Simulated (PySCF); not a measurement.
C2H10BNSi (SMILES CB(C)[SiH2]N), singlet, at a GFN2-xTB geometry.

Here is a job for PySCF.
```python
from pyscf import gto, scf, mcscf
import numpy

mol = gto.Mole()
mol.atom = '''
    Si    0.929403   -0.666585   -0.181254
    N     2.000870    0.658281   -0.512518
    B    -0.870439    0.023845    0.192878
    C    -2.088851   -0.971096    0.275106
    C    -1.138648    1.562189    0.406591
    H     1.076942   -1.486711   -1.398216
    H     1.450339   -1.546990    0.900186
    H     2.951624    0.450062   -0.771890
    H     1.996568    1.446663    0.114392
    H    -2.932885   -0.602846    0.857162
    H    -1.827996   -1.962222    0.642549
    H    -2.459973   -1.117854   -0.742018
    H    -2.186443    1.852721    0.342310
    H    -0.570318    2.186971   -0.281099
    H    -0.798404    1.838641    1.407225
'''
mol.basis = '6-31g'
mol.charge = 0
mol.spin = 0
mol.verbose = 4
mol.build()

mf = scf.RHF(mol)
mf.kernel()
mc = mcscf.CASSCF(mf, 4, 2)
mc.fix_spin_(ss=0.0)
mc = mc.state_average_([0.5, 0.5])
mc.kernel()
```

**Question.** Estimate the SCF-reference dipole moment that SA2-CASSCF(2,4)/6-31G (PySCF) returns for this input.

**Answer.** 1.34 D

**Question.** What number of basis functions does SA2-CASSCF(2,4)/6-31G give?

**Answer.** 69

**Question.** Predict the SCF-reference Mulliken (on the basis functions themselves) charges in atom order from SA2-CASSCF(2,4)/6-31G.

**Answer.** Si1 1.00, N2 -1.14, B3 0.41, C4 -0.76, C5 -0.77, H6 -0.19, H7 -0.23, H8 0.34, H9 0.33, H10 0.16, H11 0.16, H12 0.17, H13 0.16, H14 0.18, H15 0.16

**Question.** What nuclear repulsion energy does SA2-CASSCF(2,4)/6-31G give?

**Answer.** 214.2966 Eh
